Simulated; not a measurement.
The numbers below are computed, except where a source is named.
Kinetic energies: the exact non-interacting value of the Kohn-Sham orbitals and orbital-free approximations, as 100 (|E| - |E exact|)/|E exact|, negative where the magnitude is too small. Species: Eu [Xe] 4f7 6s2; P4+ [Ne] 3s1; Si7+ [He] 2s2 2p3; P [Ne] 3s2 3p3. Level of theory: non-relativistic Kohn-Sham, LDA (Slater exchange, Perdew-Wang correlation), spin-polarised, spherical densities, point nucleus (a radial shooting solver on a logarithmic mesh with Libxc functionals). Every spin shell is full or empty, so the densities are truly spherical. Functionals are evaluated on that one density, not self-consistently.

functional            Eu      P4+     Si7+        P
exact (hartree)  10415.5  335.228  261.258  339.244
Thomas-Fermi       -5.02    -7.41    -8.35    -7.39
von Weizsacker    -61.54   -37.24   -27.72   -38.24
TF + vW           +33.44   +55.35   +63.93   +54.38
TF + vW/9          -0.74    -0.44    -0.32    -0.52
TF + vW/5          +2.67    +5.14    +6.11    +4.97
LC94               -0.02    +0.22    +0.07    +0.16
APBEK              +0.02    +0.34    +0.14    +0.29
revAPBEK           +0.18    +0.72    +0.67    +0.66
Thakkar            -0.73    +0.04    0.00    -0.03
Pearson            -0.93    -1.62    -2.64    -1.61
LKT               +17.45   +32.06   +39.17   +31.24
PG1               +13.64   +26.11   +32.87   +25.34
DePristo-Kress     -0.21    +0.15    -0.47    +0.05
Ernzerhof          -0.50    +0.30    +0.96    +0.12

Run times: 4 timed runs behind this took 0.1 to 0.27 s of wall time each, on one thread of Intel Xeon Platinum 8375C. The hosts were shared, so the times are rough.
